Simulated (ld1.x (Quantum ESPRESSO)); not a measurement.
Transferability test, PAW potential for hydrogen

| Property | Result |
| --- | --- |
| Element | hydrogen (H) |
| Generator | ld1.x (Quantum ESPRESSO) 7.5 |
| Type | PAW |
| Functional | LDA (PZ) |
| Relativity | scalar-relativistic |
| Frozen core | none |
| Valence charge | 1 |
| Reference configuration | 1s1 |
| Partial waves | 1s (bound): rcut 1.40, rcutus 1.60 bohr; 1s channel at 3.15 Ry: rcut 1.40, rcutus 1.60 bohr; 2p channel at 0.05 Ry: rcut 1.10, rcutus 1.50 bohr |
| Local potential | all-electron potential smoothed inside 1.55 bohr (lloc = -1) |
| Core correction | none |
| Augmentation charge | GAUSS, radius 0.85 bohr |

Energies are relative to the spin-unpolarised reference configuration 1s1; without spin polarisation the order of configurations can differ from experiment. Spin-polarised rows fill each open shell by Hund’s rule, majority spin first.

```
 valence configuration  charge  ΔE all-electron (eV)  error AE − PS (meV)
                 1s0.5    +0.5                 4.645                  0.0
  1s1 (spin-polarised)       0                -0.897                  0.0
1s0.5 (spin-polarised)    +0.5                 4.258                  0.0
```

Levels in the configuration 1s1 (spin-polarised):

```tsv
level	all-electron (eV)	pseudo (eV)
1s up	-7.324	-7.324
```

Time and hardware: the calculation behind this needed 0.48 s on one thread (processor not recorded).
